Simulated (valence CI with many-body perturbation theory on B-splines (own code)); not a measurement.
## Pa50+: magnetic and hyperfine properties of the levels

Computed by valence CI with perturbative core correlation (CI+MBPT): five valence electrons over a frozen Dirac-Fock core [Kr], a basis of 7 s, 7 p, 8 d, 6 f, 4 g, 1 h functions for each j, with the one-electron correlation potential Σ1, the two-electron term Σ2, the three-electron term Σ3, Breit, model QED; selected CI, second order for the rest, scaled by the run's own slope (own B-spline code, finite nucleus).

No measured spectrum was set against this ion. As an estimate, large intervals hold to a few tenths of a per cent, small ones and those within an open d or f shell to about a per cent. Excitations out of the core, of the other parity, are not computed and may begin above about 181 eV (a cautious bound); beyond it only levels of the ground parity were kept, without lifetimes.

A/g_I is the dipole constant over the nuclear g factor μ/I (μ in nuclear magnetons, uniformly magnetised nucleus), B/Q the quadrupole constant per barn. Both hold the static response of the core; the bare values leave it out. Large factors of s and p1/2 electrons are usually good to 5 to 10 %; those of open d and f shells near neutrality can be off by tens of per cent, and small factors of p3/2, d and f electrons come from cancelling terms and can be off by a factor of two or in sign, in half-filled shells by more. B is blank for J = 1/2, where it vanishes, and for nearly pure S terms. Energies count from the lowest level.

Levels are named by their leading jj configuration (3d3/2^4 stands for four electrons in 3d with j = 3/2), which in mixed levels can hold well under half, so a name can repeat and another be missing. Letters in brackets count levels of one name in rising energy.

| Level | E (eV) | g | A/g_I (MHz) | A/g_I bare | B/Q (MHz/b) | B/Q bare |
| --- | --- | --- | --- | --- | --- | --- |
| (4d3/2^4 4d5/2) J=5/2 | 0.00 | 1.247 | 21300 | 22300 | 45900 | 44100 |
| (4d3/2^3 4d5/2^2) J=5/2 [a] | 46.98 | 1.329 | 11400 | 12800 | 15100 | 14400 |
| (4d3/2^3 4d5/2^2) J=7/2 [a] | 52.97 | 1.170 | 24600 | 25200 | 53200 | 51500 |
| (4d3/2^3 4d5/2^2) J=3/2 [a] | 53.85 | 1.130 | 33000 | 33500 | 40800 | 39400 |
| (4d3/2^3 4d5/2^2) J=11/2 | 54.23 | 1.096 | 33300 | 33500 | -5520 | -5720 |
| (4d3/2^3 4d5/2^2) J=9/2 | 56.76 | 1.131 | 29400 | 29800 | 50800 | 49100 |
| (4d3/2^3 4d5/2^2) J=5/2 [b] | 58.68 | 1.124 | 30600 | 31000 | -4560 | -4340 |
| (4d3/2^3 4d5/2^2) J=7/2 [b] | 60.77 | 1.062 | 37000 | 37000 | -59200 | -57300 |
| (4d3/2^3 4d5/2^2) J=1/2 | 60.79 | 1.735 | -20500 | -16900 |  |  |
| (4d3/2^3 4d5/2^2) J=3/2 [b] | 70.19 | 0.805 | 59500 | 58200 | -55900 | -54100 |
| (4d3/2^2 4d5/2^3) J=5/2 [a] | 99.27 | 1.336 | 7030 | 8450 | 2160 | 2110 |
| (4d3/2^2 4d5/2^3) J=7/2 [a] | 104.04 | 1.211 | 21000 | 21800 | -1400 | -1360 |
| (4d3/2^2 4d5/2^3) J=11/2 | 104.78 | 1.095 | 32300 | 32500 | 569 | 573 |
| (4d3/2^2 4d5/2^3) J=9/2 [a] | 105.55 | 1.144 | 27500 | 28000 | -3530 | -3430 |
| (4d3/2^2 4d5/2^3) J=1/2 [a] | 107.59 | 0.425 | 99700 | 96500 |  |  |
| (4d3/2^2 4d5/2^3) J=13/2 | 107.89 | 1.070 | 35000 | 35100 | -15.6 | 5.23 |
| (4d3/2^2 4d5/2^3) J=3/2 [a] | 108.67 | 1.162 | 26600 | 27200 | 445 | 396 |
| (4d3/2^2 4d5/2^3) J=5/2 [b] | 109.08 | 1.020 | 39700 | 39500 | -3670 | -3520 |
| (4d3/2^2 4d5/2^3) J=9/2 [b] | 112.27 | 1.104 | 31500 | 31800 | 863 | 838 |
| (4d3/2^2 4d5/2^3) J=7/2 [b] | 113.32 | 0.985 | 43400 | 43100 | -1820 | -1760 |
| (4d3/2^2 4d5/2^3) J=5/2 [c] | 114.06 | 1.053 | 36400 | 36400 | 3120 | 2980 |
| (4d3/2^2 4d5/2^3) J=3/2 [b] | 114.13 | 0.865 | 54600 | 53600 | 3340 | 3290 |
| (4d3/2^2 4d5/2^3) J=1/2 [b] | 117.38 | 1.744 | -29000 | -25400 |  |  |
| (4d3/2^2 4d5/2^3) J=7/2 [c] | 117.85 | 1.030 | 39100 | 39000 | 1630 | 1570 |
| (4d3/2^2 4d5/2^3) J=9/2 [c] | 122.23 | 1.104 | 31600 | 31800 | 10400 | 10100 |
| (4d3/2^2 4d5/2^3) J=3/2 [c] | 129.30 | 1.181 | 24400 | 25100 | -8820 | -8580 |
| (4d3/2^2 4d5/2^3) J=5/2 [d] | 131.81 | 1.178 | 24400 | 25000 | 7810 | 7580 |
| (4d3/2 4d5/2^4) J=5/2 [a] | 157.43 | 1.257 | 13500 | 14500 | -18100 | -17300 |
| (4d3/2 4d5/2^4) J=7/2 [a] | 162.42 | 1.183 | 24000 | 24600 | -57800 | -55900 |
| (4d3/2 4d5/2^4) J=3/2 [a] | 163.70 | 1.019 | 35900 | 35600 | -42100 | -40700 |
| (4d3/2 4d5/2^4) J=11/2 | 163.76 | 1.075 | 33800 | 33900 | 5190 | 5430 |
| (4d3/2 4d5/2^4) J=9/2 | 166.84 | 1.118 | 29700 | 30000 | -58500 | -56500 |
| (4d3/2 4d5/2^4) J=5/2 [b] | 169.07 | 1.110 | 30500 | 30700 | 9300 | 8970 |
| (4d3/2 4d5/2^4) J=7/2 [b] | 170.78 | 1.024 | 38300 | 38100 | 65400 | 63300 |
| (4d3/2 4d5/2^4) J=1/2 | 173.62 | 1.404 | -13100 | -11500 |  |  |
| (4d3/2 4d5/2^4) J=3/2 [b] | 182.36 | 0.852 | 58400 | 57400 | 62300 | 60300 |
| (4d5/2^5) J=5/2 | 219.86 | 1.163 | 23300 | 23800 | -56900 | -54800 |

Take the isotope of mass number 231, with I = 3/2, μ = 1.99 μN and Q = -1.72 b. What is the hyperfine structure of (4d3/2^4 4d5/2) J=5/2?

From the table A = 28200 MHz, B = -78900 MHz. Shifts from the centre of gravity in MHz: F = 1: -203000, F = 2: -83800, F = 3: 36300, F = 4: 86000.

The run behind this took 6.3 min of wall time on one thread of Intel Xeon at 2.3 GHz. The host was shared with other jobs.
